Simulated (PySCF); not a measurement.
H$_{6}$Si$_{2}$, charge +1, doublet, at a GFN2-xTB geometry (a state made from the parent by changing its charge; the spin is typed, not shown lowest); MP2/6-31G* (PySCF).

Starting point, a job that works:

The PySCF input:
```python
from pyscf import gto, scf, mp

mol = gto.M(
    atom='''
Si    0.01894810   -0.00753804    1.34261774
Si   -0.01894810    0.00753804   -1.34261774
H     0.04238232    1.42341562    1.61366679
H    -1.22761254   -0.70825227    1.61962187
H     1.25322158   -0.74221207    1.58441968
H    -0.01132274   -1.42350399   -1.61410563
H    -1.26883003    0.71535561   -1.58435019
H     1.21216140    0.73519710   -1.61925253
''',
    basis='6-31g*',
    charge=1,
    spin=1,
    verbose=4,
)

mf = scf.UHF(mol)
mf.kernel()

pt = mp.MP2(mf)
pt.kernel()
print('E(MP2) = %.10f' % pt.e_tot)
mf.analyze()
```

It converges to -581.13145 Eh.

Edit:
```diff
     spin=1,
+    max_memory=4,
 )
```

Problem. Predict the outcome of the edited job.

Solution. max_memory was typed in GB, but PySCF reads MB. The program accepts it and gives the same energy as the correct input, -581.13145 Eh, so here the slip does no harm.

Edit:
```diff
     basis='6-31g*',
-    charge=1,
     spin=1,
```

Problem. Predict the outcome of the edited job.

Solution. The charge was left out. The program stops before any SCF cycle: `RuntimeError: Electron number 34 and spin 1 are not consistent`.

Edit:
```diff
     charge=1,
-    spin=1,
+    spin=3,
 )
```

Problem. What happens when this is run?

Solution. The spin was typed as 3, another state of the same parity. The run doesn't converge: `SCF not converged.`.

Edit:
```diff
-pt = mp.MP2(mf)
+pt = mp.MP2(mf, frozen=17)
 pt.kernel()
```

Problem. What does the program do after this edit?

Solution. frozen counts orbitals, not electrons, and 17 is more than the 16 occupied beta orbitals. The run stops with an error: `ValueError: negative dimensions are not allowed`.
